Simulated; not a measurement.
Reactions of H8OSi2Sn, SMILES `O[SiH2][SnH2][SiH3]`.

Calculated with an electronic-structure code (gas phase, PBE0-D4/def2-TZVP geometries, no zero-point term in ΔE). CCSD(T)/CBS adds triple-zeta CCSD(T) − MP2 to the extrapolated MP2 energy (def2 sets, frozen cores). This one scheme is used for every species. DFT in def2-TZVPP. B3LYP here is the variant with VWN-RPA as its local correlation; programs differ in this. def2 core potentials past Kr. For Ge, Se, Sn outer-core shells are correlated without core-valence functions, which leaves a few kJ/mol of doubt a bond. Scalar relativity is left out up to krypton. One conformer a species, not always the lowest.

```tsv
reaction	CCSD(T)/CBS(def2) (kcal/mol)
`O[SiH2][SnH2][SiH3]` + H₂Se → `O[SiH2][SeH]` + `[SiH3][SnH3]`	-11.2
`O[SiH2][SnH2][SiH3]` + `CC(F)F` → `O[SiH2]C(F)F` + `[CH3][SnH2][SiH3]`	12.2
`O[SiH2][SnH2][SiH3]` + H₂ → `[SiH3][SnH2][SiH3]` + H₂O	?
`O[SiH2][SnH2][SiH3]` + NH₃ → `[NH2][SnH2][SiH2]O` + SiH₄	7.3
`O[SiH2][SnH2][SiH3]` + `O[SiH2][SiH](S)Cl` → `O[SiH2][SnH2][Cl]` + `O[SiH2][SiH]([SiH3])S`	5.5
`O[SiH2][SnH2][SiH3]` + `[OH][AlH2]` → `[OH][AlH][SiH2]O` + `[SiH3][SnH3]`	8.6
`O[SiH2][SnH2][SiH3]` + `BOC[SiH3]` → `O[SiH2]OC[SiH3]` + `[BH2][SnH2][SiH3]`	17.1
`O[SiH2][SnH2][SiH3]` + `N[SiH3]` → `[SiH3][NH][SnH2][SiH3]` + silanol	?
`O[SiH2][SnH2][SiH3]` + `[SiH3][O][GeH3]` → `[SiH3][SnH2][SiH3]` + `O[SiH2][O][GeH3]`	-9.6
`O[SiH2][SnH2][SiH3]` + `O[CH2][AlH][Cl]` → `O[SiH2][SnH2][OH]` + `[SiH3][CH2][AlH][Cl]`	?
```

Fill in the missing values. (An estimate is asked.)

Computed: `O[SiH2][SnH2][SiH3]` + H₂ → `[SiH3][SnH2][SiH3]` + H₂O: +12.6 kcal/mol; `O[SiH2][SnH2][SiH3]` + `N[SiH3]` → `[SiH3][NH][SnH2][SiH3]` + silanol: +3.4 kcal/mol; `O[SiH2][SnH2][SiH3]` + `O[CH2][AlH][Cl]` → `O[SiH2][SnH2][OH]` + `[SiH3][CH2][AlH][Cl]`: -27.6 kcal/mol.

Largest T1 diagnostic: 0.014, for `BOC[SiH3]`.

Wall-clock times of runs on species here (2 to 13 atoms): PBE0-D4/def2-TZVPP single point (29 runs), 0.05 to 8.5 s each; PBE0-D4/def2-TZVP relaxation (29 runs), 0.15 s to 4.9 min each; CCSD(T)/def2-TZVPP single point (29 runs), 0.1 s to 16 min each; PBE0-D4/def2-TZVP vibrational analysis (21 runs), 0.15 s to 5.2 min each. They ran on 2 to 4 threads of various AMD EPYC, Arm Neoverse and Intel Xeon processors (where recorded). Some hosts were shared, so the times are rough. The program was a development build.
